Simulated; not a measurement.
Values are calculated unless marked as measured or tabulated.
Th IV, configuration [Rn] 5f1 (the NIST ground configuration). Code: a radial shooting solver on a logarithmic mesh with Libxc functionals. Model: Dirac Kohn-Sham, Slater X-alpha with alpha = 0.589, spin-unpolarised, spherical densities, point nucleus; open shells are shared between the two j in proportion to 2j + 1.

Normalised radial functions P(r) = r R(r) (large component), r in bohr:

```
   r/bohr * 5d5/2 (the largest magnitude, 1.16, reaches the edge; | marks zero)
 0.001004                             *
 0.001559                             *
 0.002441                             *
  0.00379                             *
 0.005931                             *
  0.00921                             *
  0.01441                             *
  0.02238                             |*
  0.03503                             |   *
  0.05439                             |      *
  0.08514                             |          *
   0.1322                             |     *
   0.2069                     *       |
   0.3213               *             |
   0.5028                             |      *
   0.7807                             |                          *
    1.222                             |                  *
    1.897                             |    *
     2.97                             *
    4.611                             *
```

5d5/2: eigenvalue -101.42 eV, 2 radial nodes at r = 0.164, 0.450 bohr, <r> = 0.952 bohr, 90 % of the charge inside 1.39 bohr.

The calculation behind this took 0.2 s of wall time on one thread (processor not recorded).
